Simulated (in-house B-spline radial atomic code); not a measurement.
Orbital energies and mean radii along the 22-electron series, configuration 1s2 2s2 2p6 3s2 3p6 3d3/2(4). The effective charge is n√(-2ε), a non-relativistic measure. Computed with an all-electron radial atomic-structure program (B-spline basis): Dirac-Hartree-Fock, jj configuration that fills j = l - 1/2 first, finite nuclei.

For ions that NIST doesn't list, the configuration is carried over from the isoelectronic series.

```tsv
ion	Z	energy of 3d3/2 (Eh)	mean radius of 3d3/2 (bohr)	energy of 2p1/2 (Eh)	mean radius of 2p1/2 (bohr)	energy of 3p3/2 (Eh)	mean radius of 3p3/2 (bohr)	energy of 2s1/2 (Eh)	mean radius of 2s1/2 (bohr)	effective charge of 3d3/2
Sg84+	106	-453.6	0.10534	-1446.64	0.035116	-471.07	0.12419	-1481.4	0.044461	90.359
Bh85+	107	-464.26	0.10408	-1487.13	0.034436	-481.96	0.12276	-1522.28	0.043708	91.415
Hs86+	108	-475.06	0.10284	-1528.72	0.033762	-492.99	0.12135	-1564.23	0.042963	92.472
Mt87+	109	?	?	?	?	?	?	?	?	?
Ds88+	110	-497.07	0.10044	-1615.32	0.032434	-515.47	0.11862	-1651.26	0.041503	94.59
Rg89+	111	-508.28	0.099275	-1660.47	0.031778	-526.92	0.11729	-1696.58	0.040784	95.65
Cn90+	112	?	?	?	?	?	?	?	?	?
Fl92+	114	?	?	?	?	?	?	?	?	?
Mc93+	115	-554.51	0.094826	-1854.72	0.029204	-574.11	0.11223	-1890.4	0.037986	99.906
Lv94+	116	-566.42	0.093764	-1907.07	0.028571	-586.26	0.11102	-1942.27	0.037304	100.97
Ts95+	117	-578.47	0.092722	-1961.1	0.027941	-598.56	0.10983	-1995.67	0.036629	102.04
Og96+	118	-590.66	0.091698	-2016.92	0.027315	-610.99	0.10867	-2050.63	0.035959	103.11
```

Fill in the row of Mt87+.

energy of 3d3/2 (Eh): -485.99; mean radius of 3d3/2 (bohr): 0.10163; energy of 2p1/2 (Eh): -1571.42; mean radius of 2p1/2 (bohr): 0.033095; energy of 3p3/2 (Eh): -504.16; mean radius of 3p3/2 (bohr): 0.11997; energy of 2s1/2 (Eh): -1607.17; mean radius of 2s1/2 (bohr): 0.042229; effective charge of 3d3/2: 93.53.

Fill in the row of Cn90+.

energy of 3d3/2 (Eh): -519.63; mean radius of 3d3/2 (bohr): 0.098131; energy of 2p1/2 (Eh): -1706.91; mean radius of 2p1/2 (bohr): 0.031128; energy of 3p3/2 (Eh): -538.51; mean radius of 3p3/2 (bohr): 0.11599; energy of 2s1/2 (Eh): -1743.07; mean radius of 2s1/2 (bohr): 0.040074; effective charge of 3d3/2: 96.712.

Fill in the row of Fl92+.

energy of 3d3/2 (Eh): -542.74; mean radius of 3d3/2 (bohr): 0.095907; energy of 2p1/2 (Eh): -1803.96; mean radius of 2p1/2 (bohr): 0.029841; energy of 3p3/2 (Eh): -562.1; mean radius of 3p3/2 (bohr): 0.11346; energy of 2s1/2 (Eh): -1839.9; mean radius of 2s1/2 (bohr): 0.038675; effective charge of 3d3/2: 98.84.

How does the screening of 3d3/2 change?

Z less the effective charge goes from 15.64 at Z = 106 to 14.89 at Z = 118.

Time and hardware: 12 timed runs behind this needed 0.17 to 0.33 s of wall time each (median 0.27 s), on one thread (processor not recorded).
